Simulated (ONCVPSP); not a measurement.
# thorium (Th), ONCV: configuration errors across variants

* Element: Th
* Generator: ONCVPSP 4.0.1
* Type: optimised norm-conserving Vanderbilt (ONCV)
* Functional: PBE
* Relativity: scalar-relativistic
* Frozen core: [Xe] 4f14
* Valence charge: 22
* Reference configuration: 5d10 6s2 6p6 6d2 7s2
* Partial waves: 6s+7s: rc 2.50 bohr, ncon 5, nbas 8, qcut 4.3 1/bohr, 2 projectors; 6p: rc 2.10 bohr, ncon 4, nbas 7, qcut 4.3 1/bohr, 1 projector; 5d+6d: rc 1.25 bohr, ncon 4, nbas 9, qcut 10.2 1/bohr, 2 projectors; f scattering state at 0.36 Ha: rc 2.60 bohr, ncon 3, nbas 8, qcut 3.8 1/bohr, 2 projectors, debl 2.7 Ha
* Local potential: polynomial inside 0.95 bohr (lpopt 4, dvloc0 -1 Ha)
* Core correction: Teter function, fcfact 2.75, rcfact 1.05

In the f channel the program set the typed energies aside and used -0.140, 2.560 Ha.

All-electron excitation energies from the reference (eV): (1) 5d10 6s2 6p6 6d2 7s1 6.886; (2) 5d10 6s2 6p6 6d2 7s0 19.070; (3) 5d10 6s2 6p6 6d1 7s0 37.888.

A true bound ghost makes a file unfit for plane-wave use even where its test errors are small: the radial tests pick states by their node count and pass the ghost by.

Errors AE − PS in meV (a dash: test not solved or not reliable):

```tsv
change	(1)	(2)	(3)	bound ghosts	GHOST(+) flags above zero
base	-2.7	-8.9	-10.0	s, p, f	none
f: rc 1.86	-2.7	-8.9	-10.0	s, p, f	none
d: rc 1	-2.7	-8.9	-9.9	s, p, f	none
d: nbas 8	-2.7	-8.9	-10.0	s, p, f	none
```

Q: Give the same row for: local potential polynomial inside 0.95 bohr (lpopt 4, dvloc0 -2.5 Ha).

A: -2.7, -8.9, -9.7; bound ghosts: s, p, f; GHOST(+) flags above zero: none.

Run times: 5 timed runs behind this took 5.8 to 6.3 s of wall time each (median 6.1 s), on one thread (processor not recorded).
